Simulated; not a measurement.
Valence configurations of Ds (all share [Rn]). Calculated with a radial shooting solver on a logarithmic mesh with Libxc functionals: Dirac Kohn-Sham, PBE, spin-unpolarised, spherical densities, point nucleus; open shells fill j = l - 1/2 first. Energies are relative to 5f14 6d9 7s1; eigenvalues in eV.

5f14 6d8.5 7s1.5: E (eV) -1.630; e(5f5/2) -58.254; e(5f7/2) -52.904; e(6d3/2) -7.583; e(6d5/2) -5.146
5f14 6d9 7s1: E (eV) 0.000; e(5f5/2) -57.607; e(5f7/2) -52.258; e(6d3/2) -7.179; e(6d5/2) -4.788
5f14 6d8 7s1 7p1: E (eV) 2.954; e(5f5/2) -60.239; e(5f7/2) -54.888; e(6d3/2) -9.164; e(6d5/2) -6.627; e(7p1/2) -3.200
5f14 6d9 7p1: E (eV) 5.930; e(5f5/2) -58.884; e(5f7/2) -53.535; e(6d3/2) -8.328; e(6d5/2) -5.883; e(7p1/2) -2.974
5f13.5 6d9 7s1 7p0.5: E (eV) 25.938; e(5f5/2) -62.000; e(5f7/2) -56.580; e(6d3/2) -8.706; e(6d5/2) -6.117; e(7p1/2) -2.768
5f13 6d9 7s2: E (eV) 47.497; e(5f5/2) -65.165; e(5f7/2) -59.673; e(6d3/2) -9.096; e(6d5/2) -6.360
5f13 6d9 7s1 7p1: E (eV) 53.829; e(5f5/2) -66.494; e(5f7/2) -61.002; e(6d3/2) -10.292; e(6d5/2) -7.505; e(7p1/2) -3.234
5f13 6d7 7s1 7p3: E (eV) 67.573; e(5f5/2) -73.597; e(5f7/2) -68.098; e(6d3/2) -15.749; e(6d5/2) -12.638; e(7p1/2) -5.850
5f12 6d9 7s1 7p2: E (eV) 115.65; e(5f5/2) -75.722; e(5f7/2) -70.085; e(6d3/2) -13.593; e(6d5/2) -10.413; e(7p1/2) -4.164
5f11.5 6d9 7s1 7p2.5: E (eV) 151.13; e(5f5/2) -81.219; e(5f7/2) -75.509; e(6d3/2) -16.053; e(6d5/2) -12.662; e(7p1/2) -5.142

A standard periodic table (an extrapolation for this element) lists [Rn] 5f14 6d9 7s1 as the ground configuration; this level of theory puts 5f14 6d8.5 7s1.5 lower, by 1.630 eV. The energies are those of spherical spin-averaged densities, not of single terms.

Run times: 10 timed runs behind this needed 0.31 to 0.35 s of wall time each (median 0.33 s), on one thread (processor not recorded).
